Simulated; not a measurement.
C4H12GeO⁺, that is GeH2Me(OiPr) with one electron fewer. Total charge 1; doublet. Geometry PBE0-D4/def2-SVP, that of the neutral singlet; atoms count from 1.

```xyz
18

Ge   -1.427   -0.944    0.239
H    -1.934   -1.212   -1.198
H    -0.792   -2.234    0.812
C    -2.829   -0.224    1.366
H    -3.196    0.722    0.941
H    -2.435   -0.026    2.374
H    -3.669   -0.929    1.442
O    -0.165    0.319    0.223
C     1.154    0.060   -0.209
C     2.037    1.155    0.362
C     1.235   -0.010   -1.727
H     1.499   -0.913    0.202
H     1.714    2.135   -0.021
H     3.092    1.000    0.088
H     1.957    1.175    1.459
H     0.604   -0.820   -2.125
H     0.887    0.938   -2.167
H     2.267   -0.193   -2.062
```

Estimate the Mulliken populations from the PBE0/def2-TZVP orbitals of the program.


```
atom  charge (e)  spin (α − β)
 Ge1        0.21         -0.03
  H2        0.13          0.11
  H3        0.11          0.03
  C4       -0.44          0.02
  H5        0.18          0.00
  H6        0.18          0.00
  H7        0.19          0.00
  O8       -0.08          0.64
  C9        0.01          0.00
 C10       -0.34          0.01
 C11       -0.35          0.13
 H12        0.17          0.06
 H13        0.16          0.00
 H14        0.17          0.00
 H15        0.17          0.01
 H16        0.17          0.00
 H17        0.18          0.00
 H18        0.19          0.01
```
Mulliken values depend strongly on the basis.

Where does the spin sit?

Summed by element: Ge -0.03, H 0.22, C 0.16, O 0.64, of 1 unpaired in all. Largest on single atoms: O8 0.64, C11 0.13, H2 0.11.

And the Mayer bond orders between heavy atoms (over 0.3)?

Ge1–C4 1.00 (1.94 Å); Ge1–O8 0.83 (1.79 Å); O8–C9 0.98 (1.41 Å); C9–C10 1.03 (1.52 Å); C9–C11 0.92 (1.52 Å).
